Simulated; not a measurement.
`[CH3][Mo]([OH])(=[S])=[S]` and `C[N](C)[Mo]([OH])(=[S])=[S]` differ in one atom or group.

PBE0-D4/def2-TZVP geometries, multiplicity 1. Each molecule was computed in one conformer, which needn't be the lowest.

Elements past krypton have def2 core potentials.

```
                                        property  `[CH3][Mo]([OH])(=[S])=[S]`
  size of the dipole moment (PBE/def2-TZVPP) / D                         2.63
             HOMO energy (B3LYP/def2-TZVPP) / eV                        -7.00
            HOMO–LUMO gap (PBE0/def2-TZVPP) / eV                         4.26
              HOMO energy (PBE0/def2-TZVPP) / eV                        -7.24
           HOMO–LUMO gap (B3LYP/def2-TZVPP) / eV                         3.86
size of the dipole moment (B3LYP/def2-TZVPP) / D                         2.58
```

Q: What does the change do to each property? (Estimate.)

A: The calculation gave: 
```
                                        property  `C[N](C)[Mo]([OH])(=[S])=[S]`  shift
  size of the dipole moment (PBE/def2-TZVPP) / D                           3.98   1.35
             HOMO energy (B3LYP/def2-TZVPP) / eV                          -6.77   0.23
            HOMO–LUMO gap (PBE0/def2-TZVPP) / eV                           4.13  -0.13
              HOMO energy (PBE0/def2-TZVPP) / eV                          -7.01   0.23
           HOMO–LUMO gap (B3LYP/def2-TZVPP) / eV                           3.74  -0.12
size of the dipole moment (B3LYP/def2-TZVPP) / D                           3.91   1.33
```

With PBE0 the HOMO rises by 0.23 eV and the LUMO rises by 0.10 eV, so the gap narrows by about 0.13 eV. PBE moves the HOMO by 0.26 eV and ωB97M-V by 0.20 eV. The zero-point energy changes by 121.7 kJ/mol with +15 modes. Dipoles are sizes alone; their direction can turn.

B3LYP here is the variant with VWN-RPA as its local correlation; programs differ in this.

Wall-clock times of runs on species here (9 to 14 atoms): PBE0-D4/def2-TZVPP single point (2 runs), 4.9 s each on 3 to 4 threads, plus one NVIDIA H100 GPU for one of the runs; PBE0-D4/def2-TZVP vibrational analysis (2 runs), 3.2 to 4 min each on 3 to 4 threads, plus one NVIDIA H100 GPU for one of the runs. The processor wasn't recorded. Some GPUs were shared, and the program was a development build.
